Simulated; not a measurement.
Trial structure: HfH4, start shape: square planar.

```xyz
5

Hf     0.0000     0.0000     0.0000
H      2.0694     0.0000     0.0000
H      0.0000     2.0694     0.0000
H     -2.0694     0.0000     0.0000
H      0.0000    -2.0694     0.0000
```
Charge 0, spin multiplicity 1.

### Question
What does the optimisation end at, by PBE/def2-TZVP with def2 ECPs, restricted?

### Answer
After 4 energy evaluations the energy has fallen by 8.13 kcal/mol and the intended bonds are there, in a shape that is square planar. The end point (D4h): saddle of order 4, 1464i, 1036i, 821i, 821i cm⁻¹. The lowest imaginary mode moves mainly H2, H3, H4, H5. The symmetry of the start probably held the run here.
Pushed off the saddle, the structure relaxes by a further 69.8 kcal/mol and now the bonds are those of the previous point, in a shape that is tetrahedral (now against before: H–Hf 1.85 against 1.93 Å; sorted bond angles differing by up to 71°). The end point (Td): minimum.

Final distances Hf1–H2 1.853 Å, Hf1–H3 1.853 Å, Hf1–H4 1.853 Å, Hf1–H5 1.853 Å; angles at Hf1 109, 109, 109, 109, 109, 109°.

Spin–orbit coupling is left out, which matters for heavy atoms. Bonds are judged by distance (1.2 times the sum of covalent radii, 1.32 for bridging hydrogen, 1.5 where pieces are held stiffly; atoms across a flat four-ring of two O, N, S or halogen bridges, and doubly bridged s-block atoms, are not joined).
